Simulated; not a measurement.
Reactions of `CB[TeH]`.

Program: an electronic-structure code. Geometries: PBE0-D4/def2-TZVP. ΔE: electronic, gas phase. CCSD(T)/CBS adds triple-zeta CCSD(T) − MP2 to the extrapolated MP2 energy (def2 sets, frozen cores). This one scheme is used for every species. DFT in def2-TZVPP. B3LYP here is the variant with VWN-RPA as its local correlation; programs differ in this. def2 core potentials past Kr. For Ga, Ge, Se, Te outer-core shells are correlated without core-valence functions, which leaves a few kJ/mol of doubt a bond. Scalar relativity is left out up to krypton. Each species was taken in one conformer, which may not be the lowest. Close contacts that the SMILES don't draw, and that count in the energies: Se···B 2.35 Å in `CBC[SeH]`.

```json
{"reaction": "`CB[TeH]` + `O=[CH][GaH2]` → `B[TeH]` + `C[C](=O)[GaH2]`", "PBE0-D4 (kJ/mol)": "7", "B3LYP-D4 (kJ/mol)": "6", "CCSD(T)/CBS(def2) (kJ/mol)": "6"}
{"reaction": "`CB[TeH]` + `NC=C=O` → `O=C=C[TeH]` + `CBN`", "PBE0-D4 (kJ/mol)": "-135", "B3LYP-D4 (kJ/mol)": "-142", "CCSD(T)/CBS(def2) (kJ/mol)": "-139"}
{"reaction": "`CB[TeH]` + `C[SiH](N)[CH2][AlH2]` → `CB[CH2][AlH2]` + `C[SiH](N)[TeH]`", "PBE0-D4 (kJ/mol)": "-18", "B3LYP-D4 (kJ/mol)": "-17", "CCSD(T)/CBS(def2) (kJ/mol)": "-13"}
{"reaction": "`CB[TeH]` + `C[SiH2]N` → `CBN[SiH2]C` + H₂Te", "PBE0-D4 (kJ/mol)": "-60", "B3LYP-D4 (kJ/mol)": "-67", "CCSD(T)/CBS(def2) (kJ/mol)": "-57"}
{"reaction": "`CB[TeH]` + `NCOCN` → `NCB[TeH]` + `COCN`", "PBE0-D4 (kJ/mol)": "51", "B3LYP-D4 (kJ/mol)": "49", "CCSD(T)/CBS(def2) (kJ/mol)": "49"}
{"reaction": "`CB[TeH]` + `C[O][Ga]([OH])[SH]` → `C[O][Ga]([SH])[O]C` + `B[TeH]`", "PBE0-D4 (kJ/mol)": "111", "B3LYP-D4 (kJ/mol)": "103", "CCSD(T)/CBS(def2) (kJ/mol)": "111"}
{"reaction": "`CB[TeH]` + `OC[Se]CF` → `CB[Se]CF` + `OC[TeH]`", "PBE0-D4 (kJ/mol)": "-5", "B3LYP-D4 (kJ/mol)": "-7", "CCSD(T)/CBS(def2) (kJ/mol)": "-7"}
{"reaction": "`CB[TeH]` + `C#CC[SeH]` → `CBC[SeH]` + `C#C[TeH]`", "PBE0-D4 (kJ/mol)": "48", "B3LYP-D4 (kJ/mol)": "50", "CCSD(T)/CBS(def2) (kJ/mol)": "44"}
{"reaction": "`CB[TeH]` + `[GeH3][CH]1[SiH2][SiH2]1` → `CBC1[SiH2][SiH2]1` + `[GeH3][TeH]`", "PBE0-D4 (kJ/mol)": "-41", "B3LYP-D4 (kJ/mol)": "-42", "CCSD(T)/CBS(def2) (kJ/mol)": "-31"}
{"reaction": "`CB[TeH]` + `N[SiH2][AlH2]` → `N[SiH2][TeH]` + `C[BH][AlH2]`", "PBE0-D4 (kJ/mol)": "41", "B3LYP-D4 (kJ/mol)": "38", "CCSD(T)/CBS(def2) (kJ/mol)": "41"}
```

Largest T1 diagnostic: 0.017, for `C[C](=O)[GaH2]`.

Wall-clock times of runs on species here (3 to 15 atoms): PBE0-D4/def2-TZVPP single point (30 runs), 0.25 to 6 s each on 2 to 4 threads, plus one NVIDIA H100 GPU for one of the runs; B3LYP-D4/def2-TZVPP single point (30 runs), 0.35 to 8 s each on 2 to 4 threads, plus one NVIDIA H100 GPU for one of the runs; CCSD(T)/def2-TZVPP single point (30 runs), 0.75 s to 19 min each on 2 to 4 threads, plus one NVIDIA H100 GPU for 3 of the runs; PBE0-D4/def2-TZVP vibrational analysis (21 runs), 1.5 s to 5 min each on 2 to 4 threads. They ran on various AMD EPYC, Arm Neoverse and Intel Xeon processors (where recorded). Some hosts and some GPUs were shared with other jobs. The program was a development build.
